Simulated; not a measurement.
Md III, 99 electrons, occupied as [Rn] 5f13 (the NIST ground configuration). Calculated with a radial shooting solver on a logarithmic mesh with Libxc functionals: scalar-relativistic Kohn-Sham, SCAN, spin-unpolarised, spherical densities, finite nucleus; meta-GGA in the generalised Kohn-Sham scheme; Fermi nuclear charge, rms radius 5.89 fm (estimated from 0.836 A^(1/3) + 0.57 fm).

Local quantities along the radius. ELF = 1/(1 + alpha^2) is the electron localisation function; alpha = (tau - tau_W)/tau_unif compares the Pauli kinetic energy density with that of the uniform gas; s = |grad rho|/(2 (3 pi^2)^(1/3) rho^(4/3)) is the reduced gradient; -r V(r) is the screened charge that the Kohn-Sham potential presents (atomic units). tau is taken from the large components.

| r (bohr) | ELF | alpha | s | -r V(r) |
|---|---|---|---|---|
| 0.0004976 | 1.000 | 0.01390 | 1.353 | 100.7 |
| 0.0006798 | 1.000 | 0.01589 | 1.145 | 100.5 |
| 0.0009361 | 1.000 | 0.01882 | 0.9787 | 100.4 |
| 0.001279 | 0.999 | 0.02305 | 0.8571 | 100.1 |
| 0.001747 | 0.999 | 0.02963 | 0.7708 | 99.73 |
| 0.002406 | 0.998 | 0.04091 | 0.7148 | 99.24 |
| 0.003287 | 0.996 | 0.06085 | 0.6896 | 98.58 |
| 0.004491 | 0.990 | 0.1004 | 0.6924 | 97.72 |
| 0.006184 | 0.965 | 0.1911 | 0.7217 | 96.56 |
| 0.008448 | 0.859 | 0.4054 | 0.7600 | 95.14 |
| 0.01154 | 0.565 | 0.8780 | 0.7397 | 92.22 |
| 0.01589 | 0.339 | 1.396 | 0.5432 | 90.55 |
| 0.02171 | 0.452 | 1.100 | 0.3137 | 87.24 |
| 0.02967 | 0.703 | 0.6505 | 0.3045 | 83.65 |
| 0.04085 | 0.716 | 0.6294 | 0.4274 | 78.83 |
| 0.05581 | 0.428 | 1.155 | 0.4531 | 73.17 |
| 0.07625 | 0.418 | 1.181 | 0.2223 | 66.13 |
| 0.105 | 0.694 | 0.6641 | 0.2745 | 58.90 |
| 0.1434 | 0.495 | 1.010 | 0.4393 | 50.34 |
| 0.196 | 0.384 | 1.267 | 0.1882 | 41.87 |
| 0.2699 | 0.711 | 0.6383 | 0.2814 | 33.52 |
| 0.3687 | 0.457 | 1.090 | 0.5421 | 25.51 |
| 0.5037 | 0.393 | 1.243 | 0.2620 | 18.57 |
| 0.6937 | 0.638 | 0.7528 | 0.3563 | 12.93 |
| 0.9476 | 0.459 | 1.085 | 0.4864 | 8.192 |
| 1.295 | 0.494 | 1.012 | 0.5468 | 5.280 |
| 1.783 | 0.483 | 1.034 | 0.8794 | 3.652 |
| 2.436 | 0.198 | 2.014 | 1.768 | 2.673 |
| 3.327 | 0.014 | 8.296 | 4.367 | 2.401 |
| 4.582 | 0.000 | 73.21 | 13.96 | 2.156 |
| 6.26 | 0.000 | 984.1 | 56.91 | 2.036 |

On this mesh the ELF has minima near r = 0.016, 0.065, 0.17, 0.43, 1.1 bohr, which separate the shells, and maxima near 0.035 (0.75), 0.11 (0.69), 0.27 (0.71), 0.69 (0.64), 1.5 (0.52).

Timing: the run behind this took 0.22 s of wall time on one thread (processor not recorded).
